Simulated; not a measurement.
Reactions of C$_{2}$H$_{7}$AlFN, SMILES `C[NH][Al]([CH3])[F]`.

Program: an electronic-structure code. Geometries: PBE0-D4/def2-TZVP. ΔE: electronic, gas phase. CCSD(T)/CBS adds triple-zeta CCSD(T) − MP2 to the extrapolated MP2 energy (def2 sets, frozen cores). This one scheme is used for every species, atoms too. DFT in def2-TZVPP. Open shells (•) are unrestricted, without spin–orbit coupling. Spin–orbit coupling would lower the free atoms: a little for Al, C, F. Elements past krypton have def2 core potentials. Bonds to Ga, Ge, I are less sure, by a few kJ/mol each and by 10 to 20 or more in all where they break to atoms, as the def2 sets lack core-valence functions. Scalar relativity is left out up to krypton. One conformer a species, not always the lowest.

```json
{"reaction": "`C[NH][Al]([CH3])[F]` + `CBB(C)[SiH3]` → `C[BH][Al]([CH3])[F]` + `CNB(C)[SiH3]`", "PBE-D4 (kcal/mol)": "-5.6", "r2SCAN-D4 (kcal/mol)": "-2.9", "ωB97X-V (kcal/mol)": "-5.4", "ωB97M-V (kcal/mol)": "-5.1"}
{"reaction": "`C[NH][Al]([CH3])[F]` + `[OH][GeH3]` → `[CH3][Al]([F])[O][GeH3]` + CH₃NH₂", "PBE-D4 (kcal/mol)": "-13.7", "r2SCAN-D4 (kcal/mol)": "-15.3", "ωB97X-V (kcal/mol)": "-15.6", "ωB97M-V (kcal/mol)": "-15.4"}
{"reaction": "`C[NH][Al]([CH3])[F]` + H₂O → `C[NH][Al]([OH])[F]` + CH₄", "PBE-D4 (kcal/mol)": "-29.8", "r2SCAN-D4 (kcal/mol)": "-32.8", "ωB97X-V (kcal/mol)": "-32.2", "ωB97M-V (kcal/mol)": "-31.7"}
{"reaction": "`C[NH][Al]([CH3])[F]` + `C=[CH][GaH][Cl]` → `C[NH][Al]([CH3])[Cl]` + `C=[CH][GaH][F]`", "PBE-D4 (kcal/mol)": "10.9", "r2SCAN-D4 (kcal/mol)": "11.3", "ωB97X-V (kcal/mol)": "11.0", "ωB97M-V (kcal/mol)": "11.6"}
{"reaction": "`C[NH][Al]([CH3])[F]` + `C#C[SiH2]F` → `C#[C][Al]([CH3])[F]` + `CN[SiH2]F`", "PBE-D4 (kcal/mol)": "-0.8", "r2SCAN-D4 (kcal/mol)": "-0.9", "ωB97X-V (kcal/mol)": "-1.7", "ωB97M-V (kcal/mol)": "-1.9"}
{"reaction": "`C[NH][Al]([CH3])[F]` + HI → `[CH3][Al]([F])[I]` + CH₃NH₂", "PBE-D4 (kcal/mol)": "-14.9", "r2SCAN-D4 (kcal/mol)": "-15.0", "ωB97X-V (kcal/mol)": "-14.6", "ωB97M-V (kcal/mol)": "-14.5"}
{"reaction": "`C[NH][Al]([CH3])[F]` + HCl → `C[NH][Al]([CH3])[Cl]` + H–F", "PBE-D4 (kcal/mol)": "3.8", "r2SCAN-D4 (kcal/mol)": "4.5", "ωB97X-V (kcal/mol)": "4.7", "ωB97M-V (kcal/mol)": "4.5"}
{"reaction": "`C[NH][Al]([CH3])[F]` → Al• + 2 C• + F• + 7 H• + N•", "PBE-D4 (kcal/mol)": "1097.8", "r2SCAN-D4 (kcal/mol)": "1083.4", "ωB97X-V (kcal/mol)": "1085.1", "ωB97M-V (kcal/mol)": "1086.1"}
{"reaction": "`C[NH][Al]([CH3])[F]` + `O[SiH2]N[SiH](O)F` → `CN([SiH2]O)[SiH](O)F` + `C[NH][AlH][F]`", "PBE-D4 (kcal/mol)": "21.1", "r2SCAN-D4 (kcal/mol)": "22.0", "ωB97X-V (kcal/mol)": "20.3", "ωB97M-V (kcal/mol)": "21.4"}
{"reaction": "`C[NH][Al]([CH3])[F]` + SiH₄ → `C[NH][Al]([CH3])[SiH3]` + H–F", "PBE-D4 (kcal/mol)": "38.5", "r2SCAN-D4 (kcal/mol)": "43.9", "ωB97X-V (kcal/mol)": "44.3", "ωB97M-V (kcal/mol)": "45.4"}
```

(1) Give the CCSD(T)/CBS values in the same order. (Estimate.)

Largest T1 diagnostic: 0.018, for Al•.

Results:

(1) Computed: -5.4, -15.6, -31.8, 12.5, -1.3, -15.5, 3.9, 1085.1, 21.6, 43.5 kcal/mol.

Wall times of runs on species here (2 to 15 atoms): PBE-D4/def2-TZVPP single point (25 runs), 0.2 to 15 s each on 2 to 4 threads, plus one NVIDIA H100 GPU for 2 of the runs; r2SCAN-D4/def2-TZVPP single point (25 runs), 0.45 to 13 s each on 2 to 4 threads, plus one NVIDIA H100 GPU for 2 of the runs; B97M-V/def2-TZVPP single point (19 runs), 0.45 to 13 s each on 2 to 4 threads; wB97M-V/def2-TZVPP single point (25 runs), 0.55 to 19 s each on 2 to 4 threads, plus one NVIDIA H100 GPU for 2 of the runs; PBE0-D4/def2-TZVP relaxation (25 runs), 0.65 s to 2.4 min each on 2 to 4 threads, plus one NVIDIA H100 GPU for 2 of the runs; PBE0-D4/def2-TZVP vibrational analysis (19 runs), 0.8 s to 4.6 min each on 2 to 4 threads. They ran on various AMD EPYC, Arm Neoverse and Intel Xeon processors (where recorded). Some hosts and some GPUs were shared, so the times are rough. The program was a development build.
